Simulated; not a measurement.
Species: Md41+. Configuration: [Kr] 4d10 4f14. Calculated with a radial shooting solver on a logarithmic mesh with Libxc functionals: non-relativistic Kohn-Sham, LDA (Slater exchange, Perdew-Wang correlation), spin-unpolarised, spherical densities, point nucleus; relativity is left out, which matters for an element this heavy. Some entries of the table are withheld. Estimate them.

orbital  occ.  eigenvalue (eV)  r(max) (bohr)
1s          2        -123339.5            (1)
2s          2        -22979.94        0.05364
2p          6        -22355.90        0.04145
3s          2        -6991.577         0.1439
3p          6        -6679.738         0.1345
3d         10              (2)         0.1043
4s          2        -2810.419         0.3077
4p          6        -2660.853         0.3031
4d         10        -2381.294         0.2884
4f         14        -1993.105         0.2378

Answer. 
(1) 1s r(max) (bohr): 0.009943
(2) 3d eigenvalue (eV): -6096.819

The calculation behind this took 0.08 s (wall time) on one thread (processor not recorded).
